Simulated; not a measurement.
The numbers below are computed, except where a source is named.
Bh1.6+, configuration [Hg] 5f14 6p(1/2: 2, 3/2: 3.4) 6d4 7s2 (fractional occupations, a model configuration). Level of theory: Dirac Kohn-Sham, PBE, spin-unpolarised, spherical densities, point nucleus; open shells fill j = l - 1/2 first (a radial shooting solver on a logarithmic mesh with Libxc functionals).

Normalised radial functions P(r) = r R(r) (large component), r in bohr:

| r | 6s1/2 | 6p3/2 |
|---|---|---|
| 0.001624 | 0.1515 | 0.0056 |
| 0.002219 | 0.1666 | 0.0097 |
| 0.003031 | 0.1755 | 0.0164 |
| 0.004108 | 0.1728 | 0.0271 |
| 0.005613 | 0.1512 | 0.0441 |
| 0.007668 | 0.1029 | 0.0697 |
| 0.01048 | 0.0226 | 0.1049 |
| 0.0142 | -0.0817 | 0.1465 |
| 0.0194 | -0.1913 | 0.1868 |
| 0.0265 | -0.2518 | 0.2015 |
| 0.0362 | -0.1943 | 0.1558 |
| 0.04906 | 0.0059 | 0.0277 |
| 0.06702 | 0.2665 | -0.1599 |
| 0.09156 | 0.3353 | -0.2729 |
| 0.1251 | 0.0193 | -0.1404 |
| 0.1695 | -0.4141 | 0.1967 |
| 0.2316 | -0.3495 | 0.3723 |
| 0.3164 | 0.3353 | 0.0245 |
| 0.4323 | 0.6625 | -0.4857 |
| 0.5905 | -0.0701 | -0.3709 |
| 0.8003 | -0.9986 | 0.3636 |
| 1.093 | -1.1387 | 0.9588 |
| 1.494 | -0.6374 | 0.9158 |
| 2.041 | -0.1943 | 0.5056 |
| 2.766 | -0.0320 | 0.1731 |
| 3.778 | -0.0022 | 0.0318 |
| 5.162 | -0.0001 | 0.0027 |
| 7.052 | 0.0000 | 0.0001 |

6s1/2: eigenvalue -113.89 eV, 5 radial nodes at r = 0.0112, 0.0487, 0.127, 0.276, 0.579 bohr, <r> = 1.05 bohr, 90 % of the charge inside 1.48 bohr. 6p3/2: eigenvalue -53.774 eV, 4 radial nodes at r = 0.0515, 0.143, 0.321, 0.698 bohr, <r> = 1.39 bohr, 90 % of the charge inside 2.00 bohr.

The run behind this took 0.22 s of wall time on one thread (processor not recorded).
